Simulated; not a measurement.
The numbers below are computed, except where a source is named.
Es4+, configuration [Rn] 5f9.

Code: a radial shooting solver on a logarithmic mesh with Libxc functionals. Model: Dirac Kohn-Sham, AM05, spin-unpolarised, spherical densities, finite nucleus; open shells are shared between the two j in proportion to 2j + 1; Fermi nuclear charge, rms radius 5.85 fm (estimated from 0.836 A^(1/3) + 0.57 fm).

Energy parts (Ry):
part                        energy
total                  -67901.5940
kinetic                 86752.8502
electron-nucleus      -178332.5367
Hartree                 24743.2451
exchange-correlation    -1065.1525

Orbitals (lengths in bohr, moments of r in powers of bohr; <r^-3> diverges for s and p1/2; r(90%) holds 90 % of the orbital's charge):
| orbital | occ. | eigenvalue (Ry) | r(90%) | <1/r> | <r^-3> |
|---|---|---|---|---|---|
| 1s1/2 | 2 | -10182.64 | 0.0228 | 140.4 | - |
| 2s1/2 | 2 | -1959.836 | 0.0802 | 36.16 | - |
| 2p1/2 | 2 | -1897.926 | 0.0689 | 36.22 | - |
| 2p3/2 | 4 | -1490.573 | 0.0838 | 24.82 | 46250 |
| 3s1/2 | 2 | -508.6362 | 0.195 | 13.03 | - |
| 3p1/2 | 2 | -479.6558 | 0.187 | 12.97 | - |
| 3p3/2 | 4 | -384.0140 | 0.214 | 9.936 | 11850 |
| 3d3/2 | 4 | -338.1156 | 0.191 | 9.843 | 2126 |
| 3d5/2 | 6 | -319.5792 | 0.198 | 9.282 | 1562 |
| 4s1/2 | 2 | -137.4213 | 0.407 | 5.596 | - |
| 4p1/2 | 2 | -123.9353 | 0.408 | 5.494 | - |
| 4p3/2 | 4 | -98.07072 | 0.461 | 4.452 | 3256 |
| 4d3/2 | 4 | -76.67064 | 0.463 | 4.282 | 557.6 |
| 4d5/2 | 6 | -72.05046 | 0.479 | 4.083 | 397.3 |
| 4f5/2 | 6 | -43.82859 | 0.473 | 3.844 | 102.6 |
| 4f7/2 | 8 | -42.55299 | 0.480 | 3.769 | 94.98 |
| 5s1/2 | 2 | -34.13770 | 0.815 | 2.542 | - |
| 5p1/2 | 2 | -28.57718 | 0.846 | 2.432 | - |
| 5p3/2 | 4 | -21.88989 | 0.961 | 2.034 | 837.4 |
| 5d3/2 | 4 | -13.71464 | 1.07 | 1.818 | 123.0 |
| 5d5/2 | 6 | -12.71658 | 1.11 | 1.739 | 86.00 |
| 6s1/2 | 2 | -7.50538 | 1.77 | 1.082 | - |
| 6p1/2 | 2 | -5.78377 | 1.96 | 0.9743 | - |
| 6p3/2 | 4 | -4.61579 | 2.27 | 0.8140 | 140.4 |
| 5f5/2 | 3.85714 | -3.75390 | 1.63 | 1.265 | 12.57 |
| 5f7/2 | 5.14286 | -3.60473 | 1.67 | 1.233 | 11.36 |

The highest occupied level is 5f7/2 at -49.045 eV. The density falls to 0.001 e/bohr^3 at r = 3.20 bohr. Summed over all electrons, <r^2> = 44.91 bohr^2, which gives a Langevin (diamagnetic) susceptibility term of -35.6 x 10^-6 cm^3/mol. For comparison, the ionisation energy in NIST's Atomic Spectra Database is 54 eV (theoretical). In exact Kohn-Sham theory the highest level is minus the ionisation energy, but local and semilocal functionals leave it too shallow, through self-interaction and a potential that decays too fast; potentials with the right tail come closer.

Beside tabulated values, note that spin-unpolarised runs miss the spin-polarisation part of the exchange energy of open shells.

Run time: the calculation behind this needed 0.23 s (wall time) on one thread (processor not recorded).
